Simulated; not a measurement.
Reaction (ligand exchange at a B–N bond): `OB[NH][GaH2]` + `OCF` → `OBOCF` + `[NH2][GaH2]`

Computed with an electronic-structure code on PBE0-D4/def2-TZVP structures; ΔE is electronic, products minus reactants. CCSD(T)/CBS adds triple-zeta CCSD(T) − MP2 to the extrapolated MP2 energy (def2 sets, frozen cores). DFT in def2-TZVPP. For Ga outer-core shells are correlated without core-valence functions, which leaves a few kJ/mol of doubt a bond. Scalar relativity is left out up to krypton. Each species was taken in one conformer, which may not be the lowest. Close contacts that the SMILES don't draw, and that count in the energies: Ga···O 2.21 Å in `OB[NH][GaH2]`.

`OB[NH][GaH2]`:

Cartesian coordinates in Å:
```
O 0.313 0.607 -1.023
B -0.241 1.121 0.181
N -0.422 0.063 1.042
Ga 0.226 -1.376 -0.045
H 0.513 1.192 -1.752
H -0.467 2.289 0.303
H -0.798 0.124 1.969
H -0.838 -2.203 -0.843
H 1.715 -1.817 0.167
```

`OCF`:

Z-matrix (Å, degrees):
```
C
F 1 1.381
O 1 1.370 2 111.1
H 1 1.091 2 107.8 3 -117.4
H 1 1.096 2 106.3 3 123.2
H 3 0.962 1 109.3 2 70.7
```

`OBOCF`:

```xyz
9

O     2.216   -0.471   -0.333
B     0.938   -0.085   -0.524
O     0.015   -0.311    0.464
C    -1.276    0.158    0.337
F    -1.370    1.399    0.909
H     2.361   -0.862    0.535
H     0.627    0.429   -1.558
H    -1.944   -0.512    0.883
H    -1.569    0.256   -0.713
```

`[NH2][GaH2]`:

Cartesian coordinates in Å:
```
N -0.596 0.651 0.360
Ga 0.538 -0.587 -0.325
H -1.194 0.490 1.153
H -0.704 1.580 -0.008
H 0.568 -1.979 0.381
H 1.388 -0.154 -1.561
```

CCSD(T)/CBS gives -30.2 kJ/mol.

Q: Another level gave -26.0 kJ/mol. Which?
A. ωB97X-V/def2-TZVPP
B. MP2/def2-TZVPP
C. BLYP/def2-TZVPP
D. HF/def2-TZVPP

A: B. MP2/def2-TZVPP -26.0, ωB97X-V -30.5, HF/def2-TZVPP -39.0, BLYP -45.3 kJ/mol.

Largest T1 diagnostic among the species: 0.014.

From PBE to PBE0 (25 % exact exchange), in def2-TZVPP and without D4, ΔE moves by +4.3 kJ/mol. The D4 term adds +4.6 kJ/mol with B3LYP and +2.3 kJ/mol with PBE0; it sums over pairs of atoms, weighted by their polarisabilities, and B3LYP, whose exchange is more repulsive, gets the larger term. Leaving LDA and LC-ωPBE aside and taking each functional with its dispersion term where it has one, the values, not all of them listed here, spread over 13.3 kJ/mol, from BLYP-D4 to PBE-QIDH. LDA lies +7.4 kJ/mol from PBE without D4.

B3LYP here is the variant with VWN-RPA as its local correlation; programs differ in this.

CCSD(T)/CBS has its own doubt, a few kJ/mol and more with outer-core shells, so smaller differences from it don't rank the levels.

Wall times of runs on species here (6 to 9 atoms): BLYP-D4/def2-TZVPP single point (4 runs), 0.35 to 3 s each; PBE0-D4/def2-TZVPP single point (4 runs), 0.45 to 4 s each; LC-wPBE/def2-TZVPP single point (3 runs), 0.45 to 3.2 s each; PBE0-D4/def2-TZVP relaxation (4 runs), 2.3 to 38 s each; CCSD(T)/def2-TZVPP single point (4 runs), 2.7 s to 2.2 min each; PBE0-D4/def2-TZVP vibrational analysis (4 runs), 11 s to 2.4 min each. They ran on 2 to 4 threads of AMD EPYC 9R45 or Arm Neoverse V2 (where recorded). Some hosts were shared, and the program was a development build.
